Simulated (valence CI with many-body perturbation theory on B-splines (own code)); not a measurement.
## Energy levels of Ac18+

Level of theory: configuration interaction combined with many-body perturbation theory (CI+MBPT): three valence electrons over a frozen Dirac-Fock core [Xe] 4f14, a basis of 9 s, 9 p, 10 d, 8 f, 5 g, 3 h, 1 i functions for each j, with the one-electron correlation potential Σ1, the two-electron term Σ2, the three-electron term Σ3, Breit, model QED; selected CI, second order for the rest (own B-spline code, finite nucleus).

No measured spectrum was set against this ion. As an estimate, terms of the open shell hold to 2 to 4 % of their energy, and close levels can change places. The list stops below the first excitations out of the core. Only levels of the ground parity were solved; by the run's estimate the other parity begins above the list, which can be wrong where configurations are misplaced.

Levels 1 to 19 of 19, with energies above the lowest level, (5d3/2^3) J=3/2. "Leading %" is the weight of the configuration and term that name the level; weights of strongly mixed levels are sums over their largest components and can fall short. In the jj column 3d3/2^4 stands for four electrons in 3d with j = 3/2. Lifetimes count E1, E2, E3, M1 and M2 decay at the calculated energies, and are blank where another channel may lead or the interval is too uncertain; long ones can be off by a factor of two.

```tsv
No.	Configuration	Term	J	E (eV)	Leading %	Lifetime	g	Leading jj
1	5d3	4F	3/2	0.000	53		0.669	5d3/2^3 (95 %)
2	5d3	4F	5/2	6.329	86	280 μs	1.052	5d3/2^2 5d5/2 (98 %)
3	5d3	4P	3/2	7.606	40	334 μs	1.225	5d3/2^2 5d5/2 (97 %)
4	5d3	2G	7/2	8.247	44	15.5 ms	1.069	5d3/2^2 5d5/2 (92 %)
5	5d3	2G	9/2	8.503	42	14.1 s	1.061	5d3/2^2 5d5/2 (98 %)
6	5d3	4P	1/2	8.580	61	881 μs	1.887	5d3/2^2 5d5/2 (99 %)
7	5d3	4P	5/2	12.481	51	1.20 ms	1.342	5d3/2^2 5d5/2 (85 %)
8	5d3	4F	7/2	14.598	56	134 μs	1.093	5d3/2 5d5/2^2 (95 %)
9	5d3	4F	9/2	15.401	53	236 μs	1.141	5d3/2 5d5/2^2 (95 %)
10	5d3	4P	3/2	16.301	41	102 μs	1.141	5d3/2 5d5/2^2 (99 %)
11	5d3	2P	1/2	16.821	61	165 μs	1.447	5d3/2 5d5/2^2 (99 %)
12	5d3	2H	11/2	17.341	100	533 μs	1.090	5d3/2 5d5/2^2 (100 %)
13	5d3	2D	5/2	17.409	46	224 μs	1.216	5d3/2 5d5/2^2 (85 %)
14	5d3	2D	5/2	18.638	46	321 μs	1.108	5d3/2 5d5/2^2 (96 %)
15	5d3	2F	7/2	19.032	83	394 μs	1.104	5d3/2 5d5/2^2 (97 %)
16	5d3	2D	3/2	22.301	62	148 μs	0.988	5d3/2 5d5/2^2 (80 %)
17	5d3	2G	9/2	23.529	53	105 μs	1.148	5d5/2^3 (96 %)
18	5d3	2D	3/2	26.366	61	99.7 μs	1.036	5d5/2^3 (81 %)
19	5d3	2D	5/2	28.322	64	69.1 μs	1.162	5d5/2^3 (92 %)
```

The ionisation energy to 5d2 3F_2 of the next ion comes out as 417.28 eV (NIST: 416 ± 3 eV (theoretical)). All 19 levels together are meant to be complete up to 69.671 eV.

Timing: the run behind this needed 71 s on one thread of Arm Neoverse V2. The host was shared, so the time is rough.
